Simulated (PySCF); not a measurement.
Cost against size for one kind of job: PySCF, GIAO PBE0/pcSseg-1 NMR shielding, non-relativistic, gas phase; work: shieldings, charges and field gradients. Hardware: Arm Neoverse N1, one thread, shared host. Times come from a shared host and carry two figures at best. Peak memory is the resident size of the whole Python process, interpreter and libraries included.

```json
{"species (SMILES)": "C=C(C)S[SiH2]N", "atoms": "15", "electrons": "64", "basis functions": "161", "SCF cycles": "14", "wall time": "36 s", "peak memory": "0.74 GiB"}
{"species (SMILES)": "O=C(C[SiH2]O)C(F)F", "atoms": "14", "electrons": "72", "basis functions": "173", "SCF cycles": "15", "wall time": "45 s", "peak memory": "0.78 GiB"}
{"species (SMILES)": "CN[CH2][Ge@@H]([NH2])[C]#N", "atoms": "16", "electrons": "80", "basis functions": "188", "SCF cycles": "12", "wall time": "53 s", "peak memory": "0.98 GiB"}
{"species (SMILES)": "[SiH3][SiH2]C[SiH2]S[SiH3]", "atoms": "18", "electrons": "90", "basis functions": "197", "SCF cycles": "12", "wall time": "62 s", "peak memory": "0.92 GiB"}
{"species (SMILES)": "[GaH2][NH]C/C=[CH]\\[GeH3]", "atoms": "16", "electrons": "98", "basis functions": "200", "SCF cycles": "13", "wall time": "70 s", "peak memory": "1.0 GiB"}
{"species (SMILES)": "C[Si@@H](Br)C[C@@H]([SiH3])Br", "atoms": "17", "electrons": "126", "basis functions": "231", "SCF cycles": "12", "wall time": "?", "peak memory": "?"}
{"species (SMILES)": "CC#C[Si@](N)(C#N)CNC", "atoms": "21", "electrons": "82", "basis functions": "232", "SCF cycles": "15", "wall time": "96 s", "peak memory": "1.1 GiB"}
{"species (SMILES)": "C#[C][GeH2][O][Si@H](OC)O[SiH3]", "atoms": "19", "electrons": "112", "basis functions": "241", "SCF cycles": "13", "wall time": "1.7 min", "peak memory": "1.2 GiB"}
```

Problem. Estimate the withheld figures.

Solution. `C[Si@@H](Br)C[C@@H]([SiH3])Br`: 1.7 min, 1.1 GiB.
